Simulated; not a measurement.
The multiplicity was assumed; other spin states weren't computed. The geometry has Ih symmetry (within 0.05 Å) and had no frequency check at the DFT level, so a distortion to lower symmetry isn't ruled out.

## Al12Ge (charge 0, multiplicity 1)

Level of theory: PBE0-D3(BJ)/def2-SVPD // B3LYP-D3(BJ)/def2-SVP.

The HOMO is -5.81 eV. The dipole moment comes out as 0.00 D and the LUMO comes out as -2.68 eV. The HOMO–LUMO gap comes out as 3.13 eV and the total energy is -135613.75 eV.

```xyz
13

Ge     0.0000     0.0000     0.0000
Al    -1.2796     2.0478     1.1524
Al     0.8437     2.4529    -0.6563
Al    -0.8343    -2.4553     0.6593
Al     1.6231    -1.4335     1.5715
Al    -1.6181     1.4421    -1.5688
Al     1.3480     1.3496     1.8763
Al    -0.7919    -0.3554     2.5309
Al     1.2704    -2.0518    -1.1556
Al    -1.3543    -1.3418    -1.8775
Al     0.7920     0.3557    -2.5309
Al     2.6290     0.2934    -0.4013
Al    -2.6281    -0.3038     0.3998
```
